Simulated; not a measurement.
System: CH4Si, charge 0, singlet. This is methylsilylene, whose ground state is a singlet. CH4Si (SMILES C[SiH]).
wB97X-D3(BJ)/def2-SVP geometry:
```
C
H 1 1.1003
H 1 1.1061 2 108.81
H 1 1.1061 2 108.81 3 -114.59
Si 1 1.9023 2 113.71 3 122.71
H 5 1.5324 1 94.63 2 -180.00
```

Hartree-Fock and MP2 correlation energies in hartree. Radicals and triplets start from unrestricted determinants; spin-orbit coupling is neglected. Cores are frozen in correlated methods. No relativity. The restricted determinant of CH4Si (C[SiH], singlet) is unstable towards broken spin symmetry in at least one set run.

```
basis        X       E(HF)  E(corr, MP2)
-----------  -  ----------  ------------
cc-pV(T+d)Z  3  -329.09290      -0.28622
cc-pV(Q+d)Z  4  -329.09819      -0.30472
cc-pV(5+d)Z  5  -329.09939      withheld
```

Problem. Fit E(corr) = E∞ + A/X³ to X = 3 and 4, predict X = 5, and compare with the run.

Solution. A = (-0.28622 - (-0.30472))/(1/27 - 1/64) = 0.8640; E∞ = -0.30472 - A/64 = -0.31822; at X = 5, E∞ + A/125 = -0.31131. The run gave -0.31203, 0.72 mEh below the prediction. The same form on X = 4 and 5 gives E∞ = -0.31970, 1.48 mEh below the first estimate.
